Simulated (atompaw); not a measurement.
nitrogen PAW (atompaw): all-electron and pseudo phase curves

N (Z = 7), PAW, made with atompaw 4.2.0.5 (PBEsol, scalar-relativistic). Core [He], reference 2s1.75 2p3.25. Waves: 2s (bound): rc 0.65 bohr; 2s channel at 3.35 Ry: rc 2.85 bohr; 2p (bound): rc 2.85 bohr; 2p channel at 1.45 Ry: rc 2.85 bohr. Local part: ultrasoft scheme with l = 2 at -0.5 Ry, radius 1.90 bohr. Core correction: smooth core density matched at 1.50 bohr. Augmentation charge: sinc compensation charge, radius 2.70 bohr; PAW radius 2.85 bohr; waves and projectors: custom rrkj gramschmidtortho.

The phase is arctan(r·u′/u) with u = r·R(r), unwrapped; energies in Ry, scanned from -3 to 5 Ry. A pole is an energy at which the radial function vanishes at the test radius. The pseudo phase is shifted by a multiple of π to meet the all-electron one at the reference energy, and phase errors are pseudo minus all-electron; the curves can meet again beyond the range given. Levels narrower than the energy grid can be missing from the lists of poles.

For each channel, where are the poles, and over which energies does the pseudopotential scatter like the atom?

| channel | radius (bohr) | reference energy (Ry) | poles, all-electron | poles, pseudo | unbroken range about the reference energy with phases within 0.05 rad | phase error 1 Ry above the reference energy (rad) |
| --- | --- | --- | --- | --- | --- | --- |
| s | 2.86 | -1.37 | -1.26, 3.16 | -1.26, 1.79, 3.16 | below 0.1 | -0.018 |
| p | 2.86 | -0.53 | -0.35, 3.35 | -0.35, 3.33 | the whole range | -0.002 |

Phases in the p channel:

```
E (Ry)  all-electron  pseudo
 -3.00         1.364   1.363
 -2.52         1.343   1.342
 -2.04         1.314   1.312
 -1.56         1.265   1.264
 -1.08         1.152   1.151
 -0.60        -0.389  -0.391
 -0.12        -1.751  -1.752
  0.36        -1.950  -1.952
  0.84        -2.280  -2.282
  1.32        -3.338  -3.339
  1.80        -4.247  -4.248
  2.28        -4.512  -4.513
  2.76        -4.628  -4.630
  3.24        -4.699  -4.701
  3.72        -4.755  -4.756
  4.20        -4.809  -4.808
  4.68        -4.874  -4.867
```

Run time: the atompaw run behind this took 1 s of wall time on one thread (processor not recorded).
